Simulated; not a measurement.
Reactions of BH9Si3, SMILES `B[SiH2][SiH2][SiH3]`.

Gas-phase electronic energies from the program, PBE0-D4/def2-TZVP geometries. CCSD(T)/CBS is the MP2 limit (def2-TZVPP, def2-QZVPP) plus CCSD(T) − MP2 in def2-TZVPP, frozen cores. This one scheme is used for every species. Double bonds are as drawn, so ΔE can hold a change between cis and trans. Functionals use def2-TZVPP. B3LYP here is the variant with VWN-RPA as its local correlation; programs differ in this. For Br, Ge outer-core shells are correlated without core-valence functions, which leaves a few kJ/mol of doubt a bond. Scalar relativity is left out up to krypton. Each species was taken in one conformer, which may not be the lowest. Close contacts that the SMILES don't draw, and that count in the energies: F···B 1.84 Å in `B[SiH2][SiH2]CF`; Cl···B 2.10 Å in `B[SiH2][SiH2][SiH2]Cl`.

| reaction | CCSD(T)/CBS(def2) (kJ/mol) |
| --- | --- |
| `B[SiH2][SiH2][SiH3]` + `C=N` → `B[SiH2]N=C` + `[SiH3][SiH3]` | -14 |
| `B[SiH2][SiH2][SiH3]` + `[OH][GeH2][SH]` → `[SiH3][O][GeH2][SH]` + `B[SiH2][SiH3]` | -92 |
| `B[SiH2][SiH2][SiH3]` + `FC/C=C/Br` → `[SiH3]/C=C/Br` + `B[SiH2][SiH2]CF` | ? |
| `B[SiH2][SiH2][SiH3]` + `C[SiH](O)Br` → `BO[SiH](C)Br` + `[SiH3][SiH2][SiH3]` | -150 |
| `B[SiH2][SiH2][SiH3]` + `[BH2][Zn][F]` → `[F][Zn][BH][SiH3]` + `B[SiH2][SiH3]` | 17 |
| `B[SiH2][SiH2][SiH3]` + `[NH2][GeH2][F]` → `N[SiH2][SiH2][SiH3]` + `[BH2][GeH2][F]` | ? |
| `B[SiH2][SiH2][SiH3]` + NH₃ → `B[SiH2]N` + `[SiH3][SiH3]` | -22 |
| `B[SiH2][SiH2][SiH3]` + `C[SiH2][SiH2]S` → `BS[SiH2][SiH2]C` + `[SiH3][SiH2][SiH3]` | -109 |
| `B[SiH2][SiH2][SiH3]` + `[SH][GeH3]` → `B[S][GeH3]` + `[SiH3][SiH2][SiH3]` | ? |
| `B[SiH2][SiH2][SiH3]` + `[SiH3]Cl` → `B[SiH2][SiH2][SiH2]Cl` + SiH₄ | -16 |

**Question.** Fill in the missing values. (Best estimate.)

**Answer.** The program gave: `B[SiH2][SiH2][SiH3]` + `FC/C=C/Br` → `[SiH3]/C=C/Br` + `B[SiH2][SiH2]CF`: -9.6 kJ/mol; `B[SiH2][SiH2][SiH3]` + `[NH2][GeH2][F]` → `N[SiH2][SiH2][SiH3]` + `[BH2][GeH2][F]`: -15.8 kJ/mol; `B[SiH2][SiH2][SiH3]` + `[SH][GeH3]` → `B[S][GeH3]` + `[SiH3][SiH2][SiH3]`: -110.8 kJ/mol.

Largest T1 diagnostic: 0.016, for `[F][Zn][BH][SiH3]`.

Wall-clock times of runs on species here (4 to 14 atoms): PBE0-D4/def2-TZVPP single point (27 runs), 0.45 to 6.5 s each; MP2/def2-QZVPP single point (20 runs), 6 to 35 s each; PBE0-D4/def2-TZVP relaxation (27 runs), 2 s to 1.7 min each; PBE0-D4/def2-TZVP vibrational analysis (21 runs), 7.5 s to 4.8 min each. They ran on 2 to 4 threads of various AMD EPYC, Arm Neoverse and Intel Xeon processors (where recorded). Some hosts were shared, and the program was a development build.
